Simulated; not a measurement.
# Nudged elastic band run: BrH$_{5}$HfO$_{4}$

Input file:

```yaml
crystal:
  periodic: [false, false, false]
  atoms:
    - { symbol: Hf, position_ang: [-0.233829, -0.297129, 0.050272] }
    - { symbol: O, position_ang: [-0.020756, 0.203493, 1.990422] }
    - { symbol: H, position_ang: [-0.301543, -0.131623, 2.857813] }
    - { symbol: O, position_ang: [1.518349, -0.568706, -0.72255] }
    - { symbol: H, position_ang: [2.405507, -0.382916, -1.055151] }
    - { symbol: O, position_ang: [-1.189763, 1.115272, -0.859499] }
    - { symbol: H, position_ang: [-1.442182, 1.956487, -1.259374] }
    - { symbol: O, position_ang: [-1.252592, -1.943722, -0.028864] }
    - { symbol: H, position_ang: [-1.687919, -2.726077, -0.390189] }
    - { symbol: Br, position_ang: [1.674997, 2.797753, 1.941584] }
    - { symbol: H, position_ang: [0.851933, 1.551567, 2.118635] }
basis:
  gaussian: { orbitals: def2-SVP }
hamiltonian:
  xc: pbe
neb:
  order_check: false
  images: 7
  f_tol: 0.03
  max_iterations: 60
  final_atoms:
    - { symbol: Hf, position_ang: [0.42877939, -0.0474857, 0.17127046] }
    - { symbol: O, position_ang: [-0.90914531, 0.42889095, 2.11372895] }
    - { symbol: H, position_ang: [-1.42373371, 1.15270641, 1.68707802] }
    - { symbol: O, position_ang: [1.43495094, -0.10413516, -1.47297338] }
    - { symbol: H, position_ang: [2.00072607, -0.22120162, -2.24535933] }
    - { symbol: O, position_ang: [-0.98738328, 1.28119912, -0.30059946] }
    - { symbol: H, position_ang: [-1.12608544, 1.70403708, -1.16461265] }
    - { symbol: O, position_ang: [-0.16264526, -1.89313824, 0.3999825] }
    - { symbol: H, position_ang: [-0.86356719, -2.38436366, 0.85554284] }
    - { symbol: Br, position_ang: [2.23905412, 0.79351227, 1.84327513] }
    - { symbol: H, position_ang: [-0.30874832, 0.86437756, 2.75576592] }
  initial_path:
    images:
      - { positions_ang: [[-0.233829, -0.297129, 0.050272], [-0.020756, 0.203493, 1.990422], [-0.301543, -0.131623, 2.857813], [1.518349, -0.568706, -0.72255], [2.405507, -0.382916, -1.055151], [-1.189763, 1.115272, -0.859499], [-1.442182, 1.956487, -1.259374], [-1.252592, -1.943722, -0.028864], [-1.687919, -2.726077, -0.390189], [1.674997, 2.797753, 1.941584], [0.851933, 1.551567, 2.118635]] }
      - { positions_ang: [[-0.17601812, -0.22444191, 0.03830547], [-0.01120691, 0.15993557, 2.09833162], [-0.44801728, -0.16191212, 2.83607287], [1.62466288, -0.42763459, -0.71769467], [2.37039182, -0.52622556, -0.99348468], [-1.14080345, 1.25302919, -0.82048128], [-1.56964986, 1.82396801, -1.17312956], [-1.18258112, -1.88565843, -0.18510979], [-1.62038557, -2.58669591, -0.26037142], [1.64710866, 2.69574293, 1.68125878], [0.82870096, 1.45429182, 2.13940167]] }
      - { positions_ang: [[-0.11820725, -0.15175482, 0.02633894], [-0.00165782, 0.11637813, 2.20624125], [-0.59449156, -0.19220124, 2.81433273], [1.73097676, -0.28656318, -0.71283935], [2.33527664, -0.66953512, -0.93181837], [-1.09184391, 1.39078638, -0.78146355], [-1.69711771, 1.69144901, -1.08688513], [-1.11257025, -1.82759487, -0.34135559], [-1.55285214, -2.44731481, -0.13055384], [1.61922032, 2.59373287, 1.42093356], [0.80546892, 1.35701664, 2.16016834]] }
      - { positions_ang: [[-0.06039637, -0.07906772, 0.01437241], [0.00789127, 0.0728207, 2.31415087], [-0.74096584, -0.22249035, 2.7925926], [1.83729064, -0.14549178, -0.70798402], [2.30016146, -0.81284468, -0.87015205], [-1.04288436, 1.52854357, -0.74244583], [-1.82458557, 1.55893002, -1.00064069], [-1.04255937, -1.7695313, -0.49760138], [-1.48531871, -2.30793372, -0.00073626], [1.59133197, 2.4917228, 1.16060834], [0.78223688, 1.25974146, 2.18093501]] }
      - { positions_ang: [[-0.0025855, -0.00638063, 0.00240588], [0.01744036, 0.02926326, 2.4220605], [-0.88744012, -0.25277947, 2.77085247], [1.94360453, -0.00442037, -0.7031287], [2.26504627, -0.95615424, -0.80848574], [-0.99392481, 1.66630076, -0.70342811], [-1.95205343, 1.42641103, -0.91439625], [-0.97254849, -1.71146773, -0.65384717], [-1.41778528, -2.16855262, 0.12908132], [1.56344363, 2.38971273, 0.90028312], [0.75900485, 1.16246628, 2.20170168]] }
      - { positions_ang: [[0.10525572, -0.0166569, 0.04462202], [-0.21420606, 0.12917018, 2.34497761], [-1.02151352, 0.098592, 2.49990886], [1.81644113, -0.02934907, -0.89558987], [2.19896622, -0.77241608, -1.16770414], [-0.99228943, 1.57002535, -0.60272095], [-1.74556143, 1.49581754, -0.97695035], [-0.77007269, -1.75688536, -0.39038975], [-1.27923076, -2.22250538, 0.3106967], [1.73234625, 1.99066262, 1.13603113], [0.49206655, 1.0879441, 2.34021774]] }
      - { positions_ang: [[0.21309695, -0.02693317, 0.08683817], [-0.44585248, 0.2290771, 2.26789473], [-1.15558691, 0.44996347, 2.22896525], [1.68927773, -0.05427777, -1.08805104], [2.13288617, -0.58867793, -1.52692254], [-0.99065405, 1.47374994, -0.50201379], [-1.53906943, 1.56522405, -1.03950445], [-0.56759688, -1.80230299, -0.12693233], [-1.14067624, -2.27645814, 0.49231208], [1.90124888, 1.5916125, 1.37177913], [0.22512826, 1.01342192, 2.4787338]] }
      - { positions_ang: [[0.32093817, -0.03720943, 0.12905431], [-0.6774989, 0.32898402, 2.19081184], [-1.28966031, 0.80133494, 1.95802163], [1.56211434, -0.07920646, -1.28051221], [2.06680612, -0.40493977, -1.88614094], [-0.98901867, 1.37747453, -0.40130662], [-1.33257744, 1.63463057, -1.10205855], [-0.36512107, -1.84772062, 0.13652509], [-1.00212171, -2.3304109, 0.67392746], [2.0701515, 1.19256239, 1.60752713], [-0.04181003, 0.93889974, 2.61724986]] }
      - { positions_ang: [[0.42877939, -0.0474857, 0.17127046], [-0.90914531, 0.42889095, 2.11372895], [-1.42373371, 1.15270641, 1.68707802], [1.43495094, -0.10413516, -1.47297338], [2.00072607, -0.22120162, -2.24535933], [-0.98738328, 1.28119912, -0.30059946], [-1.12608544, 1.70403708, -1.16461265], [-0.16264526, -1.89313824, 0.3999825], [-0.86356719, -2.38436366, 0.85554284], [2.23905412, 0.79351227, 1.84327513], [-0.30874832, 0.86437756, 2.75576592]] }
```

Launched with:

```bash
$ dft run input.yaml --threads 4 --pin off --max-ram 5120MiB --backend cpu --events-out ev --progress --plain --runs-dir out
```

Output, in part (warnings, iteration lines, the closing report on the highest movable image, with atoms numbered from 0):

```
NEB end point (image 0): max|allowed force component| = 1.643e-2 eV/Å (the criterion of neb.relax_end_points is 1.000e-2)
NEB end point (image 8): max|allowed force component| = 1.846e-2 eV/Å (the criterion of neb.relax_end_points is 1.000e-2)
NEB iter   1: max|band force component| = 2.597e1 eV/Å  barrier→ = 6.5900 eV  barrier← = 7.3802 eV  Δτ_max = 0.2000 Å  (286 SCF iters)
NEB iter   2: max|band force component| = 2.088e0 eV/Å  barrier→ = 1.3671 eV  barrier← = 2.1572 eV  Δτ_max = 0.1987 Å  (251 SCF iters)
NEB iter   3: max|band force component| = 1.523e0 eV/Å  barrier→ = 0.5772 eV  barrier← = 1.3673 eV  Δτ_max = 0.2000 Å  (245 SCF iters)
NEB iter   4: max|band force component| = 1.345e0 eV/Å  barrier→ = 0.1727 eV  barrier← = 0.9628 eV  Δτ_max = 0.1988 Å  (232 SCF iters)
NEB iter   5: max|band force component| = 1.129e0 eV/Å  barrier→ = 0.1398 eV  barrier← = 0.9299 eV  Δτ_max = 0.1988 Å  (240 SCF iters)
NEB iter   6: max|band force component| = 1.345e0 eV/Å  barrier→ = 0.0813 eV  barrier← = 0.8714 eV  Δτ_max = 0.0994 Å  (242 SCF iters)
NEB iter   7: max|band force component| = 8.822e-1 eV/Å  barrier→ = 0.0602 eV  barrier← = 0.8503 eV  Δτ_max = 0.1019 Å  (244 SCF iters)
NEB iter   8: max|band force component| = 7.393e-1 eV/Å  barrier→ = 0.0532 eV  barrier← = 0.8433 eV  Δτ_max = 0.1978 Å  (220 SCF iters)
NEB iter   9: max|band force component| = 3.116e0 eV/Å  barrier→ = 0.0490 eV  barrier← = 0.8391 eV  Δτ_max = 0.0993 Å  (222 SCF iters)
NEB iter  10: max|band force component| = 5.609e-1 eV/Å  barrier→ = 0.0418 eV  barrier← = 0.8320 eV  Δτ_max = 0.1994 Å  (230 SCF iters)
NEB iter  11: max|band force component| = 3.556e-1 eV/Å  barrier→ = 0.0343 eV  barrier← = 0.8245 eV  CI = image 1  Δτ_max = 0.1944 Å  (232 SCF iters)
NEB iter  12: max|band force component| = 9.250e-1 eV/Å  barrier→ = 0.0317 eV  barrier← = 0.8219 eV  CI = image 1  Δτ_max = 0.1022 Å  (239 SCF iters)
NEB iter  13: max|band force component| = 3.793e-1 eV/Å  barrier→ = 0.0259 eV  barrier← = 0.8160 eV  CI = image 1  Δτ_max = 0.0995 Å  (240 SCF iters)
NEB iter  14: max|band force component| = 3.229e-1 eV/Å  barrier→ = 0.0201 eV  barrier← = 0.8103 eV  CI = image 1  Δτ_max = 0.0994 Å  (240 SCF iters)
NEB iter  15: max|band force component| = 1.951e-1 eV/Å  barrier→ = 0.0168 eV  barrier← = 0.8069 eV  CI = image 1  Δτ_max = 0.1010 Å  (236 SCF iters)
NEB iter  16: max|band force component| = 2.931e-1 eV/Å  barrier→ = 0.0148 eV  barrier← = 0.8049 eV  CI = image 1  Δτ_max = 0.0509 Å  (234 SCF iters)
NEB iter  17: max|band force component| = 2.011e-1 eV/Å  barrier→ = 0.0132 eV  barrier← = 0.8033 eV  CI = image 1  Δτ_max = 0.0506 Å  (209 SCF iters)
NEB iter  18: max|band force component| = 1.136e-1 eV/Å  barrier→ = 0.0116 eV  barrier← = 0.8017 eV  CI = image 1  Δτ_max = 0.1025 Å  (212 SCF iters)
NEB iter  19: max|band force component| = 1.360e0 eV/Å  barrier→ = 0.0101 eV  barrier← = 0.8003 eV  CI = image 1  Δτ_max = 0.0503 Å  (234 SCF iters)
NEB iter  20: max|band force component| = 1.254e-1 eV/Å  barrier→ = 0.0090 eV  barrier← = 0.7991 eV  CI = image 1  Δτ_max = 0.1017 Å  (215 SCF iters)
NEB iter  21: max|band force component| = 3.495e-1 eV/Å  barrier→ = 0.0081 eV  barrier← = 0.7983 eV  CI = image 1  Δτ_max = 0.0503 Å  (238 SCF iters)
NEB iter  22: max|band force component| = 1.711e-1 eV/Å  barrier→ = 0.0076 eV  barrier← = 0.7977 eV  CI = image 1  Δτ_max = 0.1005 Å  (213 SCF iters)
NEB iter  23: max|band force component| = 2.490e-1 eV/Å  barrier→ = 0.0072 eV  barrier← = 0.7974 eV  CI = image 1  Δτ_max = 0.0504 Å  (243 SCF iters)
NEB iter  24: max|band force component| = 1.033e-1 eV/Å  barrier→ = 0.0070 eV  barrier← = 0.7972 eV  CI = image 1  Δτ_max = 0.1023 Å  (213 SCF iters)
NEB iter  25: max|band force component| = 1.432e-1 eV/Å  barrier→ = 0.0068 eV  barrier← = 0.7969 eV  CI = image 1  Δτ_max = 0.0501 Å  (226 SCF iters)
NEB iter  26: max|band force component| = 1.181e-1 eV/Å  barrier→ = 0.0067 eV  barrier← = 0.7968 eV  CI = image 1  Δτ_max = 0.0502 Å  (219 SCF iters)
NEB iter  27: max|band force component| = 9.531e-2 eV/Å  barrier→ = 0.0066 eV  barrier← = 0.7967 eV  CI = image 1  Δτ_max = 0.0501 Å  (217 SCF iters)
NEB iter  28: max|band force component| = 5.067e-2 eV/Å  barrier→ = 0.0065 eV  barrier← = 0.7967 eV  CI = image 1  Δτ_max = 0.0503 Å  (220 SCF iters)
NEB iter  29: max|band force component| = 5.934e-2 eV/Å  barrier→ = 0.0065 eV  barrier← = 0.7966 eV  CI = image 1  Δτ_max = 0.0251 Å  (222 SCF iters)
NEB iter  30: max|band force component| = 6.493e-2 eV/Å  barrier→ = 0.0064 eV  barrier← = 0.7966 eV  CI = image 1  Δτ_max = 0.0251 Å  (223 SCF iters)
NEB iter  31: max|band force component| = 6.823e-2 eV/Å  barrier→ = 0.0064 eV  barrier← = 0.7965 eV  CI = image 1  Δτ_max = 0.0251 Å  (225 SCF iters)
NEB iter  32: max|band force component| = 6.814e-2 eV/Å  barrier→ = 0.0063 eV  barrier← = 0.7964 eV  CI = image 1  Δτ_max = 0.0499 Å  (220 SCF iters)
NEB iter  33: max|band force component| = 1.237e-1 eV/Å  barrier→ = 0.0062 eV  barrier← = 0.7963 eV  CI = image 1  Δτ_max = 0.0502 Å  (216 SCF iters)
NEB iter  34: max|band force component| = 1.185e-1 eV/Å  barrier→ = 0.0061 eV  barrier← = 0.7962 eV  CI = image 1  Δτ_max = 0.0944 Å  (220 SCF iters)
NEB iter  35: max|band force component| = 1.038e-1 eV/Å  barrier→ = 0.0060 eV  barrier← = 0.7961 eV  CI = image 1  Δτ_max = 0.0503 Å  (225 SCF iters)
NEB iter  36: max|band force component| = 9.393e-2 eV/Å  barrier→ = 0.0059 eV  barrier← = 0.7960 eV  CI = image 1  Δτ_max = 0.0252 Å  (220 SCF iters)
NEB iter  37: max|band force component| = 6.201e-2 eV/Å  barrier→ = 0.0058 eV  barrier← = 0.7959 eV  CI = image 1  Δτ_max = 0.0250 Å  (227 SCF iters)
NEB iter  38: max|band force component| = 7.828e-2 eV/Å  barrier→ = 0.0057 eV  barrier← = 0.7959 eV  CI = image 1  Δτ_max = 0.0125 Å  (221 SCF iters)
NEB iter  39: max|band force component| = 2.697e-2 eV/Å  barrier→ = 0.0056 eV  barrier← = 0.7957 eV  CI = image 1  Δτ_max = 0.0000 Å  (448 SCF iters)
Total energy: -79596.56297199 eV, -2925.1197367323 hartree
Atom 0 at    -0.223317    -0.284941     0.100571 Å, force     0.003730    -0.003622     0.001018 eV/Å
Atom 1 at    -0.021940     0.168001     2.076445 Å, force    -0.002220    -0.005736    -0.000653 eV/Å
Atom 2 at    -0.347872    -0.133436     2.940494 Å, force    -0.000083    -0.000124    -0.000250 eV/Å
Atom 3 at     1.517145    -0.604126    -0.691238 Å, force    -0.000414     0.008278     0.003315 eV/Å
Atom 4 at     2.371123    -0.266404    -0.995723 Å, force     0.000194    -0.006008    -0.002256 eV/Å
Atom 5 at    -1.203316     1.130520    -0.810014 Å, force    -0.002484     0.000222    -0.001131 eV/Å
Atom 6 at    -1.098895     2.078135    -0.989902 Å, force     0.001535     0.000238     0.001128 eV/Å
Atom 7 at    -1.294670    -1.894483    -0.024035 Å, force    -0.006712     0.002280    -0.000397 eV/Å
Atom 8 at    -1.553562    -2.743948    -0.404863 Å, force     0.003913    -0.001779     0.000411 eV/Å
Atom 9 at     1.454713     2.675298     1.422801 Å, force    -0.001972    -0.000939     0.003140 eV/Å
Atom 10 at     0.722793     1.449783     2.018562 Å, force     0.004514     0.007190    -0.004325 eV/Å
Dipole moment:    -0.175287    -0.547928    -0.008036 e Å
```

It converged. The profile has 3 maxima (images 1, 4, 7) with wells between them (images 3, 6): this band takes more than one step, which may be the mechanism or a detour left from its start path. The top lies less than 8 meV above the higher end, about what the thresholds resolve: that end is a shoulder or a very shallow well. A vibrational analysis at the climbing image gives no mode beyond 40i cm⁻¹: the surface is too flat there to confirm a saddle point. The orbitals stay closed-shell, which can raise the energy where a bond breaks towards radicals; this wasn't checked here.

Final band (atoms are numbered from 1 in the order of the input):

```csv
image,path coordinate (Å),energy (kcal/mol),Br10–H11 (Å),Hf1–Br10 (Å),O2–H11 (Å)
0,0.00,0.0,1.50,4.10,1.61
1,0.80,0.1,1.55,3.65,1.48
2,2.08,-10.4,2.16,2.81,1.01
3,3.36,-14.5,2.39,2.69,0.99
4,4.65,-13.7,2.70,2.65,0.98
5,5.93,-17.2,2.63,2.63,0.98
6,7.21,-17.3,2.68,2.62,0.98
7,8.49,-16.9,2.63,2.63,0.98
8,9.78,-18.2,2.71,2.60,0.98
```

Time of the run: 9.7 min on 4 threads of Arm Neoverse V1, with other jobs on the host, peak memory 0.23 GiB.
